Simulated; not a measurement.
Cost and result up the ladder for Cu(NCMe)(SH) (C₂H₄CuNS) (9 atoms). The state is a singlet with charge 0. Geometry: PBE-D4/def2-SVP.

Cartesian coordinates in Å:
```
Cu -0.528 -1.355 -1.597
N -0.088 -0.129 -0.320
C 0.194 0.664 0.499
C 0.541 1.648 1.506
H 0.465 2.670 1.082
H 1.579 1.492 1.864
H -0.146 1.577 2.374
S -1.051 -2.754 -3.132
H -0.967 -3.814 -2.275
```

The program on 4 threads of Arm Neoverse V2 on a shared host. Times are rough, and most runs start from the orbitals of an earlier one. ωB97M-V/def2-TZVP serves as the yardstick here, not as an exact answer. Differences are given only for rows in sets of like size (and for xTB, whose basis is part of the method), since another set adds its own error. Binding counts from free atoms at the same level (Cu doublet, N quartet, C triplet, H doublet, S triplet; other spins of the atoms weren't run), without zero-point energy or a counterpoise term.

The 6-31G sets use Cartesian d functions. B3LYP takes the VWN-RPA correlation. HSE06 is defined as in plane-wave codes, on full-range PBE exchange.

```
               level  functions  binding energy per atom (eV)  difference from ωB97M-V/def2-TZVP (eV)
      B3LYP-D4/6-31G         77                          3.84                                       –
   PBE-D4/def2-TZVPD        241                          4.03                                    0.15
        HF/def2-TZVP        199                          2.61                                   -1.27
   ωB97X-V/def2-TZVP        199                          3.88                                   -0.01
            HF/6-31G         77                          2.54                                       –
   BLYP-D4/def2-TZVP        199                          3.91                                    0.03
    B97M-V/def2-TZVP        199                          3.89                                    0.01
r2SCAN-D4/def2-TZVPD        241                          3.91                                    0.03
    PBE-D4/def2-TZVP        199                          4.02                                    0.14
 r2SCAN-D4/def2-TZVP        199                          3.91                                    0.03
   ωB97M-V/def2-TZVP        199                          3.88                                    0.00
r2SCANh-D4/def2-TZVP        199                          3.86                                   -0.03
  PBE0-D4/def2-TZVPD        241                          3.89                                    0.00
  HSE06-D4/def2-TZVP        199                          3.88                                    0.00
```

Problem. Estimate how long each takes.

Solution. HF/6-31G 0.45 s; B3LYP-D4/6-31G 1.1 s; HF/def2-TZVP 1.9 s; PBE-D4/def2-TZVP 1.9 s; BLYP-D4/def2-TZVP 2.1 s; PBE-D4/def2-TZVPD 2.9 s; HSE06-D4/def2-TZVP 3.1 s; PBE0-D4/def2-TZVPD 4.1 s; r2SCAN-D4/def2-TZVP 4.3 s; r2SCANh-D4/def2-TZVP 4.9 s; r2SCAN-D4/def2-TZVPD 6 s; ωB97X-V/def2-TZVP 7.5 s; B97M-V/def2-TZVP 9 s; ωB97M-V/def2-TZVP 9 s. On shared hardware such times vary by a factor of up to 3.
